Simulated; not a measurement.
The numbers below are computed, except where a source is named.
Am LXII, 34 electrons, occupied as [Ar] 3d10 4s2 4p4.

Code: a radial shooting solver on a logarithmic mesh with Libxc functionals. Model: Dirac Kohn-Sham, LB94 model potential, spin-unpolarised, spherical densities, finite nucleus; open shells fill j = l - 1/2 first; Fermi nuclear charge, rms radius 5.9048 fm.

Energy parts (hartree):
kinetic: 34882.0379
electron-nucleus: -66503.1503
Hartree: 4594.0243
(The LB94 potential has no energy functional, so no total or exchange-correlation energy is given.)

Orbitals (lengths in bohr, moments of r in powers of bohr; <r^-3> diverges for s and p1/2; r(max) is where P^2 peaks):
| orbital | occ. | eigenvalue (hartree) | r(max) | <r> | <r^-3> | <1/r> | small-component weight |
|---|---|---|---|---|---|---|---|
| 1s1/2 | 2 | -4746.459 | 0.007657 | 0.01300 | - | 129.9 | 1.37e-01 |
| 2s1/2 | 2 | -1007.492 | 0.04614 | 0.05363 | - | 33.16 | 3.27e-02 |
| 2p1/2 | 2 | -979.4419 | 0.03256 | 0.04316 | - | 33.21 | 3.29e-02 |
| 2p3/2 | 4 | -812.6384 | 0.04190 | 0.05377 | 40090 | 23.73 | 2.75e-02 |
| 3s1/2 | 2 | -351.8141 | 0.1296 | 0.1381 | - | 12.21 | 1.16e-02 |
| 3p1/2 | 2 | -339.0681 | 0.1195 | 0.1291 | - | 12.14 | 1.16e-02 |
| 3p3/2 | 4 | -298.9945 | 0.1374 | 0.1470 | 10500 | 9.636 | 1.00e-02 |
| 3d3/2 | 4 | -279.1313 | 0.1050 | 0.1262 | 1884 | 9.523 | 9.88e-03 |
| 3d5/2 | 6 | -271.0101 | 0.1098 | 0.1315 | 1423 | 9.034 | 9.50e-03 |
| 4s1/2 | 2 | -170.9912 | 0.2731 | 0.2750 | - | 5.868 | 5.28e-03 |
| 4p1/2 | 2 | -165.3555 | 0.2667 | 0.2692 | - | 5.807 | 5.23e-03 |
| 4p3/2 | 2 | -151.5118 | 0.2947 | 0.2951 | 3773 | 4.914 | 4.70e-03 |

The highest occupied level is 4p3/2 at -4122.8 eV. The electron density at the nucleus is 7.902e+06 e/bohr^3. Summed over all electrons, <r^2> = 0.9379 bohr^2, which gives a Langevin (diamagnetic) susceptibility term of -0.743 x 10^-6 cm^3/mol. The density falls to 0.001 e/bohr^3 at r = 0.75 bohr. For comparison, the ionisation energy in NIST's Atomic Spectra Database is 4115 eV (theoretical). In exact Kohn-Sham theory the highest level is minus the ionisation energy; the functional's error, spin-orbit coupling or QED terms that a run lacks, the filling of open shells and the uncertainty of a tabulated value can all part the two.

Beside tabulated values, note that spin-unpolarised runs miss the spin-polarisation part of the exchange energy of open shells.

Cost: the run behind this needed 0.06 s of wall time on one thread (processor not recorded).
